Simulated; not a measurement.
```yaml
crystal:
  periodic: [false, false, false]
  atoms:
    - {symbol: N, position_ang: [0.080874, 2.343774, -0.930706]}
    - {symbol: C, position_ang: [0.010933, 0.930012, -0.412590]}
    - {symbol: C, position_ang: [0.310815, -0.301242, 0.097963]}
    - {symbol: Si, position_ang: [0.056654, -1.601934, 0.527488]}
    - {symbol: H, position_ang: [1.053532, 2.882253, -0.945954]}
    - {symbol: H, position_ang: [-0.644213, 2.360382, -1.437909]}
    - {symbol: H, position_ang: [1.151865, -2.355162, 0.617913]}
    - {symbol: H, position_ang: [-0.976556, -2.774420, 0.125347]}
    - {symbol: H, position_ang: [-0.754279, -2.005871, 2.021007]}
basis:
  gaussian: {orbitals: 6-31G, point_charges: [{charge: 1.00, position_ang: [5.884, 0.042, -0.518]}]}
hamiltonian: {xc: {name: HF}}
correlation: {method: mp2, frozen_orbitals: {N: 9}}
```

```sh
$ dft run in.yaml --threads 2 --pin off --events-out ev --progress --plain --max-ram 4352MiB
```

Shortened log:

```
Functional definition: HF
Error: "frozen_orbitals" has no count for C
```

**Question.** Something in this input is off. What?

**Answer.** Frozen orbitals are typed for one element alone, and the program wants a count for each. The program refused the input.
